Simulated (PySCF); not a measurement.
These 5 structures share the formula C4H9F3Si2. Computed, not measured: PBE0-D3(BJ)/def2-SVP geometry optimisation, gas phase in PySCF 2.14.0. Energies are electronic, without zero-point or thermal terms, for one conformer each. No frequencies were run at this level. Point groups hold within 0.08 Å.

Question: Order them by energy at this level, lowest first, and give relative energies in kcal/mol.
A. `[CH3:1][SiH2:2]/[CH:3]=[C:4](/[SiH3:5])[C:6]([F:7])([F:8])[F:9]` with C1–Si2–C3–C4 -84°
B. `[F:1][C:2]([F:3])([F:4])[C@@H:5]1[CH2:6][CH2:7][SiH2:8][SiH2:9]1` with C2–C5–C6–C7 179°, C5–C6–C7–Si8 53°, C6–C7–Si8–Si9 -27°, C7–Si8–Si9–C5 0°
C. `[CH2:1]=[CH:2][SiH2:3][CH2:4][SiH2:5][C:6]([F:7])([F:8])[F:9]` with C1–C2–Si3–C4 -117°, C2–Si3–C4–Si5 -166°, Si3–C4–Si5–C6 -54°
D. `[CH3:1][SiH2:2]/[CH:3]=[C:4](\[SiH3:5])[C:6]([F:7])([F:8])[F:9]` with C1–Si2–C3–C4 95°
E. `[CH3:1][Si@H:2]1[CH2:3][Si@H:4]([C:5]([F:6])([F:7])[F:8])[CH2:9]1` with C1–Si2–C3–Si4 129°, Si2–C3–Si4–C5 99°, C3–Si4–C9–Si2 11°, C1–Si2–C9–Si4 -129°

Answer: E (0.0), B (1.5), A (25.9), D (26.2), C (29.3).

As drawn, the lowest has a four-membered ring, which the highest lacks; the highest has a C=C bond outside aromatic rings, which the lowest lacks. Neighbours under 2.5 kcal/mol apart (C[Si@H]1C[Si@H](C(F)(F)F)C1 and FC(F)(F)[C@@H]1CC[SiH2][SiH2]1; C[SiH2]/C=C(/[SiH3])C(F)(F)F and C[SiH2]/C=C(\[SiH3])C(F)(F)F) can change places with a better method, another conformer or zero-point energy. C[SiH2]/C=C(/[SiH3])C(F)(F)F and C[SiH2]/C=C(\[SiH3])C(F)(F)F are stereoisomers, 0.3 kcal/mol apart in the conformers taken.

```tsv
SMILES	E (Eh)	E rel (kcal/mol)	dipole (D)	point group	A, B, C (MHz)
C[Si@H]1C[Si@H](C(F)(F)F)C1	-1035.16323	0.0	3.17	near Cs	2527, 650.4, 639.3
FC(F)(F)[C@@H]1CC[SiH2][SiH2]1	-1035.16090	1.5	2.33	C1	2168, 740.1, 630.5
C[SiH2]/C=C(/[SiH3])C(F)(F)F	-1035.12203	25.9	1.90	C1	1567, 782.4, 628.1
C[SiH2]/C=C(\[SiH3])C(F)(F)F	-1035.12152	26.2	2.43	C1	1730, 650.7, 558.3
C=C[SiH2]C[SiH2]C(F)(F)F	-1035.11659	29.3	2.96	C1	2395, 510.8, 474.0
```

How do the relative energies change in single points at B97-2/pcSseg-1 (no added dispersion term) on the same geometries?

```csv
SMILES,PBE0-D3(BJ)/def2-SVP (kcal/mol),B97-2/pcSseg-1 (kcal/mol),shift
C[Si@H]1C[Si@H](C(F)(F)F)C1,0.0,0.0,0.0
FC(F)(F)[C@@H]1CC[SiH2][SiH2]1,1.5,6.5,+5.0
C[SiH2]/C=C(/[SiH3])C(F)(F)F,25.9,25.1,-0.8
C[SiH2]/C=C(\[SiH3])C(F)(F)F,26.2,25.3,-0.9
C=C[SiH2]C[SiH2]C(F)(F)F,29.3,25.0,-4.3
```

Each column counts from its own lowest isomer. The lowest isomer stays, but the order above it changes; the largest shift is 5.0 kcal/mol.

Wall times with 18 atoms in the input: B97-2/pcSseg-1 NMR shielding (5 runs), 29 to 85 s each; PBE0-D3(BJ)/def2-SVP geometry optimisation (5 runs), 2.4 to 7 min each. They ran on one thread of various Arm Neoverse and Intel Xeon processors. This isn't a like-for-like benchmark. The hosts were shared with other jobs.
